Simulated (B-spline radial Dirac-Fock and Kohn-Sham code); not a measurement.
Subshell cross sections of Ra⁺, photon energy 800 eV

System: Ra⁺, configuration 1s2 2s2 2p6 3s2 3p6 3d10 4s2 4p6 4d10 4f14 5s2 5p6 5d10 6s2 6p6 6d1 (not the ground configuration).

Model: independent-particle photoionisation in a Dirac-Hartree-Slater potential with a Latter tail, all multipoles, thresholds from Dirac-Fock ΔSCF. Program: a radial finite-basis atomic code. The asymmetry parameter β is from the dipole term alone. Kinetic energies are from the vacuum level. Open shells are spread statistically over j, without multiplet splitting.

The last column is dσ/dΩ = σ/(4π) · [1 − (β/2) P₂(cos θ)] at θ = 0° from the beam of unpolarised light.

```csv
subshell,electrons,binding (eV),kinetic (eV),σ (kb),β,dσ/dΩ (kb/sr)
4d3/2,4,653.9,146.1,223,-0.43,21.6
4d5/2,6,620.6,179.4,378,-0.11,31.7
4f5/2,6,299.5,500.5,997,0.63,54.5
4f7/2,8,291.6,508.4,1300,0.66,69.3
5s,2,269.8,530.2,22.1,1.61,0.346
5p1/2,2,211.6,588.4,16.7,0.89,0.739
5p3/2,4,172.6,627.4,63.3,0.98,2.56
5d3/2,4,84.94,715.1,57.0,0.64,3.08
5d5/2,6,79.35,720.6,88.0,0.95,3.67
6s,2,46.79,753.2,4.76,1.67,0.0631
6p1/2,2,29.56,770.4,3.07,1.09,0.111
6p3/2,4,23.59,776.4,9.78,1.11,0.346
6d3/2,0.4,7.84,792.2,0.340,0.73,0.0171
6d5/2,0.6,7.73,792.3,0.486,1.03,0.0188
```

Branching ratios of the spin-orbit partners (statistical value in brackets): 4d 1.69 (1.50), 4f 1.30 (1.33), 5p 3.79 (2.00), 5d 1.54 (1.50), 6p 3.18 (2.00), 6d 1.43 (1.50).

Values without a named source are computed, but for edge energies of neutral atoms, which are taken from tables.
